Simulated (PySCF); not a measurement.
Consider `CCC#CC(C)(C)C` (C8H14). Numbering: `[CH3:1][CH2:2][C:3]#[C:4][C:5]([CH3:6])([CH3:7])[CH3:8]`

Level of theory: ωB97X-D3(BJ)/ma-def2-SVP single points in PySCF, grid level 2; every species was optimised with PBE0-D3(BJ)/def2-SVP. ωB97X-D3(BJ) is ωB97X-V with D3(BJ) in place of VV10. Zero-point and thermal terms (298.15 K, 1 bar) come from unscaled PBE0-D3(BJ)/def2-SVP harmonic frequencies, with soft modes damped to free rotors in the entropy.

Problem. What are the vertical and the adiabatic ionisation energy for forming the radical cation?

Solution. 9.29 eV vertical and 9.01 eV adiabatic, the latter with zero-point energy.

Problem. Where does the unpaired spin of the relaxed radical cation sit?

Solution. C3 (alkyne carbon) 0.42, C4 (alkyne carbon) 0.34, C7 (methyl carbon) 0.09 (intrinsic atomic orbital populations).

Problem. How far is −ε(HOMO) from the vertical value by ΔSCF?

Solution. −ε(HOMO) = 9.52 eV, which is 0.23 eV above the ΔSCF value.

Caveats: ma-def2-SVP is a small basis, whose errors can reach tens of kJ/mol.

Timing: the PySCF run behind this (22 atoms in its input) took 80 min of wall time on one thread of Arm Neoverse V1, with a peak memory of 1.3 GiB. The host was shared, so the time is rough.
